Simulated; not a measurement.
The numbers below are computed, except where a source is named.
All-electron atom: Cl XIII in [He] 2s1.75 2p1 3d0.25 (fractional occupations, a model configuration).

Code: a radial shooting solver on a logarithmic mesh with Libxc functionals. Model: non-relativistic Kohn-Sham, revPBE, spin-polarised, spherical densities, point nucleus; open shells are filled with parallel spins first.

Energy parts (eV):
total: -9680.125
kinetic: 9676.667
electron-nucleus: -20305.490
Hartree: 1360.793
exchange-correlation: -412.095

Orbitals (lengths in bohr, moments of r in powers of bohr):
orbital  occ.  eigenvalue (eV)      <r^4>
1s up       1        -3290.711  0.0003128
1s down     1        -3286.332  0.0003108
2s up       1        -669.1748    0.05462
2s down  0.75        -657.9886    0.05611
2p up       1        -630.3256    0.03803
2p down     0        -618.2636    0.03923
3s up       0        -267.7327      1.497
3s down     0        -263.5521      1.502
3p up       0        -255.5974      1.373
3p down     0        -251.3974      1.380
3d up    0.25        -243.5771     0.8428
3d down     0        -238.6071     0.8680

The highest occupied level is 3d up at -243.58 eV. The configuration is held as typed, so some empty levels lie below it. The density falls to 0.001 e/bohr^3 at r = 1.51 bohr. Summed over all electrons, <r^2> = 0.6601 bohr^2, which gives a Langevin (diamagnetic) susceptibility term of -0.523 x 10^-6 cm^3/mol.

Cost: the run behind this took 0.12 s on one thread (processor not recorded).
